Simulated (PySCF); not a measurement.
**Electron correlation in Po²⁺ (polonium, charge +2)**

[Xe] 4f14 5d10 6s2 6p2, high-spin 3P determinant. Computed with PySCF 2.14 in aug-cc-pwCVTZ-DK3 (11s10p8d5f1g, 125 functions), with the spin-free X2C one-electron Hamiltonian (Gaussian nucleus). Frozen: [Xe] 4f14 5d10; 4 electrons correlated.

MP2 pair energies summed by pair of shells (mhartree):

| pair | energy | share (%) |
| --- | --- | --- |
| 6s-6p | -25.74 | 61.8 |
| 6s-6s | -11.97 | 28.8 |
| 6p-6p | -3.91 | 9.4 |

Total MP2 correlation energy: -41.62 mhartree.

Same-spin part -7.13 and opposite-spin part -34.49 mhartree; SCS-MP2 scales them by 1/3 and 6/5 to -43.77 mhartree.

Spin-orbit coupling is strong in this species, so the high-spin LS determinant is a model state.
